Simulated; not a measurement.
Reaction (redistribution): `FC#C[TeH]` + `N[CH](F)[GeH3]` → `NC(F)[TeH]` + `FC#[C][GeH3]`

Computed with an electronic-structure code on PBE0-D4/def2-TZVP structures; ΔE is electronic, products minus reactants. CBS: MP2 limit from def2 TZ/QZ plus the TZ coupled-cluster correction, frozen cores. DFT in def2-TZVPP. B3LYP here is the variant with VWN-RPA as its local correlation; programs differ in this. def2 core potentials past Kr. For Ge, Te outer-core shells are correlated without core-valence functions, which leaves a few kJ/mol of doubt a bond. Scalar relativity is left out up to krypton. Each species was taken in one conformer, which may not be the lowest.

| level | ΔE (kcal/mol) |
| --- | --- |
| B3LYP-D4 | -5.6 |
| PBE0 | -5.7 |
| B3LYP | -5.5 |
| HF/def2-TZVPP | -6.2 |
| CCSD/def2-TZVPP | -5.3 |
| CCSD(T)/def2-TZVPP | -5.5 |
| HF/CBS(def2) | -6.2 |
| MP2/CBS(def2) | -6.0 |

Problem. What does CCSD(T)/CBS give? (An estimate is asked.)

Solution. The calculation gave: -5.6 kcal/mol. The listed levels differ from it by 0.0, -0.1, 0.1, -0.6, 0.3, 0.1, -0.6, -0.4 kcal/mol.

Largest T1 diagnostic among the species: 0.013.

CCSD(T)/CBS has its own doubt, a few kJ/mol and more with outer-core shells, so smaller differences from it don't rank the levels.

Wall times of runs on species here (5 to 10 atoms): PBE0-D4/def2-TZVPP single point (4 runs), 1.4 to 2.2 s each on 2 to 4 threads; PBE0-D4/def2-TZVP vibrational analysis (3 runs), 54 to 65 s each on 2 threads. They ran on various AMD EPYC, Arm Neoverse and Intel Xeon processors. The hosts were shared, so the times are rough. The program was a development build.
